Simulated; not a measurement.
These are the eigenvalues of the occupied orbitals of an atom or ion with whole-number occupations (hartree). Method: Dirac Kohn-Sham, PBE, spin-unpolarised, spherical densities, point nucleus; computed with a radial shooting solver on a logarithmic mesh with Libxc functionals.

orbital  eigenvalue
1s1/2     -5654.093
2s1/2     -1104.706
2p1/2     -1067.978
2p3/2     -816.3805
3s1/2     -288.6004
3p1/2     -272.1108
3p3/2     -212.4318
3d3/2     -187.9418
3d5/2     -176.7911
4s1/2     -78.34381
4p1/2     -70.71613
4p3/2     -54.30077
4d3/2     -42.70622
4d5/2     -39.85520
4f5/2     -24.57833
4f7/2     -23.77257
5s1/2     -18.54046
5p1/2     -15.35393
5p3/2     -10.99550
5d3/2      -6.44638
5d5/2      -5.81070
6s1/2      -2.88527
6p1/2      -1.91944
6p3/2      -1.23895
5f5/2      -0.76731
5f7/2      -0.66985
7s1/2      -0.42162

Which element is it, and in what charge state? The configuration may be excited. Open shells, if any, fill j = l - 1/2 first.

Answer. Z = 103, lawrencium, charge +1: Lr+ in [Rn] 5f14 7s2. The list shows which subshells hold electrons but not how many an open one holds; the 1s level, -5654.1 hartree, gives Z - s = 106.3 by -(Z - s)^2/2, which with screening and relativity narrows Z to a few neighbours, and the depths of the outer levels then fix element, charge and occupations together.

Run time: the calculation behind this needed 0.26 s on one thread of Intel Xeon Platinum 8488C. The host was shared with other jobs, which can slow a run.
